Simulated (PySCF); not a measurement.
Question: Write Cartesian coordinates for `[SiH3]CC1CCC1` as optimised with PBE0-D3(BJ)/def2-SVP.

Answer: 
```xyz
18
C5H12Si angstrom
Si     2.535   -0.168   -0.044
C      0.909   -0.769    0.702
C     -0.314   -0.450   -0.140
C     -1.725   -0.740    0.416
C     -2.214    0.550   -0.267
C     -0.750    1.020   -0.330
H      2.743   -0.779   -1.395
H      3.689   -0.546    0.830
H      2.535    1.320   -0.202
H      0.802   -0.322    1.707
H      0.992   -1.860    0.859
H     -0.218   -0.925   -1.133
H     -2.203   -1.694    0.145
H     -1.737   -0.644    1.515
H     -2.619    0.349   -1.271
H     -2.935    1.180    0.276
H     -0.407    1.555   -1.229
H     -0.482    1.623    0.554
```

Orientation and origin are arbitrary. Atoms count from 1 in this order. The 5 C–C bonds span 1.518 Å (C2–C3, drawn single) to 1.545 Å (C3–C6, drawn single), a spread of 0.027 Å. Si1 (SiH3 silicon) is tetrahedral (angles from 108.1° to 111.0°). The 4-membered ring C3–C4–C5–C6 has internal angles of 88.0° to 88.5°; it is puckered, 0.13 Å rms from its mean plane, widest ring torsion 19°.

Bonds between heavy atoms (Å): Si1–C2 1.888, C2–C3 1.518, C3–C4 1.545, C4–C5 1.540, C5–C6 1.540, C3–C6 1.545.

Computed, not measured: PBE0-D3(BJ)/def2-SVP geometry optimisation, gas phase (PySCF 2.14.0).

Point group: C1 (no symmetry element, even within 0.4 Å). Not checked by PBE0-D3(BJ)/def2-SVP frequencies. The numbers are those of one conformer (Si1–C2–C3–C4 -173°, C2–C3–C4–C5 143°, C3–C4–C5–C6 -19°, C4–C5–C6–C3 19°, C2–C3–C6–C5 -143°).

The PBE0-D3(BJ)/def2-SVP geometry optimisation behind this (18 atoms in its input) needed 78 s of wall time on one thread (processor not recorded).
